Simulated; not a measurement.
Born–Oppenheimer molecular dynamics of ClH$_{3}$Sn (5 atoms, charge 0, multiplicity 1). It starts at the highest image of a converged band, a first-order saddle point between two minima.

Level of theory: RKS CAM-B3LYP-D4/def2-SVP.

* ensemble: NVE (velocity Verlet)
* time step: 0.5 fs
* steps asked: 200
* starting velocities drawn for: 100 K
* seed: 2590

First frame:

```xyz
5
Properties=species:S:1:pos:R:3
Sn 0.244 0.000 -0.438
Cl 1.315 0.000 2.011
H 1.843 0.000 0.393
H -0.805 1.364 -0.349
H -0.805 -1.364 -0.349
```

Q: What does the run give?

A: The run went to its last step.

```json
{
  "steps done": "200",
  "time covered": "100 fs",
  "mean temperature over the second half": "2965 K",
  "spread of the potential energy over the second half": "71.8 meV per atom",
  "mean potential energy of the second half above the start": "-222.2 meV per atom"
}
```

The conserved energy stayed within 0.24 meV per atom of its start (net change -0.14 meV per atom), so the integration is sound. The kinetic energy rose, since the run started high on the potential surface and went downhill. A run of 0.1 ps of so small a system gives no equilibrium averages. The orbitals stay closed-shell, which can raise the energy where a bond breaks towards radicals; this wasn't checked here.

Q: What happens to the structure?

A: Between its relaxed ends the band would form Cl2–H3 and break Sn1–H3. These pairs go: Cl2–H3 1.70 → 3.51 Å, Sn1–H3 1.80 → 1.76 Å. In the last frame they stand as before the step (other bonds may differ from the relaxed reactants and products). It ends as one piece, ClH3Sn. Pairs count as bonded within 1.25 times the sum of covalent radii (0.12 Å more for H–H). The details hang on the random start.

Q: How do temperature and energy run in time?

A: 
| time (fs) | T (K) | potential energy less start (eV) | conserved less start (meV/atom) |
| --- | --- | --- | --- |
| 0 | 100 | 0.000 | 0.00 |
| 5 | 145 | -0.017 | 0.03 |
| 10 | 710 | -0.236 | 0.06 |
| 15 | 2529 | -0.942 | -0.04 |
| 20 | 4130 | -1.564 | -0.23 |
| 25 | 3599 | -1.357 | -0.11 |
| 30 | 2697 | -1.007 | -0.06 |
| 35 | 2218 | -0.821 | -0.01 |
| 40 | 2857 | -1.070 | -0.13 |
| 45 | 2995 | -1.123 | -0.15 |
| 50 | 2084 | -0.769 | 0.00 |
| 55 | 2433 | -0.905 | -0.04 |
| 60 | 3484 | -1.313 | -0.12 |
| 65 | 4046 | -1.531 | -0.14 |
| 70 | 3473 | -1.308 | -0.13 |
| 75 | 1948 | -0.717 | -0.03 |
| 80 | 1297 | -0.464 | 0.06 |
| 85 | 2571 | -0.959 | -0.05 |
| 90 | 3995 | -1.511 | -0.14 |
| 95 | 3993 | -1.511 | -0.17 |
| 100 | 2692 | -1.006 | -0.14 |

Run time: 2.3 min on 2 threads of AMD EPYC 9R45 96-Core Processor (Zen 5) (shared host), peak memory 0.15 GiB.
